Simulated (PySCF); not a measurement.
# `O=c1cccccc1Cl`, C7H5ClO

Molfile (atoms numbered from 1):
```
C7H5ClO
     RDKit          3D

 14 14  0  0  0  0  0  0  0  0999 V2000
    2.3379    2.8815    0.1792 O   0  0  0  0  0  0  0  0  0  0  0  0
    1.6983    1.8457    0.1412 C   0  0  0  0  0  0  0  0  0  0  0  0
    0.2339    1.8987    0.1474 C   0  0  0  0  0  0  0  0  0  0  0  0
   -0.7274    0.9360    0.1080 C   0  0  0  0  0  0  0  0  0  0  0  0
   -0.5984   -0.4830    0.0478 C   0  0  0  0  0  0  0  0  0  0  0  0
    0.5584   -1.2058    0.0179 C   0  0  0  0  0  0  0  0  0  0  0  0
    1.9038   -0.7373    0.0382 C   0  0  0  0  0  0  0  0  0  0  0  0
    2.4007    0.5340    0.0901 C   0  0  0  0  0  0  0  0  0  0  0  0
    4.1147    0.7041    0.0986 Cl  0  0  0  0  0  0  0  0  0  0  0  0
   -0.1027    2.9390    0.1917 H   0  0  0  0  0  0  0  0  0  0  0  0
   -1.7580    1.3045    0.1250 H   0  0  0  0  0  0  0  0  0  0  0  0
   -1.5345   -1.0474    0.0240 H   0  0  0  0  0  0  0  0  0  0  0  0
    0.4570   -2.2937   -0.0276 H   0  0  0  0  0  0  0  0  0  0  0  0
    2.6669   -1.5196    0.0071 H   0  0  0  0  0  0  0  0  0  0  0  0
  1  2  2  0
  2  3  1  0
  3  4  2  0
  4  5  1  0
  5  6  2  0
  6  7  1  0
  7  8  2  0
  8  9  1  0
  8  2  1  0
  3 10  1  0
  4 11  1  0
  5 12  1  0
  6 13  1  0
  7 14  1  0
M  END
```

Method: PySCF, quadratic response CAM-B3LYP/aug-cc-pVDZ first hyperpolarisability, Taylor convention, gas phase. Geometry: PBE0-D3(BJ)/def2-SVP.

Task: Give the tensor of the static β(0;0,0) in the axes of these coordinates.

Result: In au, Taylor convention; rows are the first index (the induced dipole):
|  | xx | yy | zz | xy | xz | yz |
| --- | --- | --- | --- | --- | --- | --- |
| x | +314.7 | +66.1 | +36.5 | +48.1 | +2.2 | +1.2 |
| y | +48.1 | +4.9 | +26.8 | +66.1 | +1.2 | -1.9 |
| z | +2.2 | -1.9 | +3.0 | +1.2 | +36.5 | +26.8 |

Norm of βᵢ = ⅓ Σⱼ (βᵢⱼⱼ + βⱼᵢⱼ + βⱼⱼᵢ): 425.0 au, hyper-Rayleigh value 160.3 au.

Cost: the PySCF run behind this (14 atoms in its input) took 90 s (wall time) on one thread of AMD EPYC 7R43, with a peak memory of 1.1 GiB. The host was shared with other jobs, which can slow a run.
